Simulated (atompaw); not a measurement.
**LDA (PW92) PAW (atompaw) dataset for Mg (Z = 12), scalar-relativistic all-electron reference.**

Mg, PAW, made with atompaw 4.2.0.5 (LDA (PW92), scalar-relativistic). Core [Ne], reference 3s2 3p0. Waves: 3s (bound): rc 3.00 bohr; 3s channel at 0.15 Ry: rc 3.00 bohr; 3p (bound, empty): rc 3.00 bohr; 3p channel at 2.2 Ry: rc 3.00 bohr. Local part: ultrasoft scheme with l = 2 at 0.5 Ry, radius 2.20 bohr. Core correction: smooth core density matched at 2.90 bohr. Augmentation charge: sinc compensation charge, radius 2.50 bohr; PAW radius 3.00 bohr; waves and projectors: custom rrkj gramschmidtortho.

All-electron outer shells of the reference configuration (LDA (PW92), scalar-relativistic, ld1.x):

```
shell  level (eV)  outermost node (bohr)  outermost maximum (bohr)
   2s      -79.30                   0.18                      0.55
   2p      -46.73                      –                      0.48
   3s       -4.78                   0.90                      2.53
   3p       -1.37                   0.96                      3.50
```

Question: Does the generator finish with these settings?

Answer: Yes, a potential is produced.

Question: Estimate the cutoffs (Ry, on a coarse ladder) from which the occupation-weighted sum of valence levels, in a spherical-Bessel basis at the reference potential, stays within 10 and 1 mRy of its value at 400 Ry.

Answer: 6 Ry and 6 Ry.

Question: What does a ghost test show?

Answer: No extra level below or beside the all-electron valence levels (s, p, d, f tested).

Question: Is the overlap operator S = 1 + Σ q|β⟩⟨β| positive definite (Bessel basis up to 400 Ry)?

Answer: Yes: its lowest eigenvalue is 0.42 (s channel).

The atompaw run behind this took 1.4 s on one thread (processor not recorded).
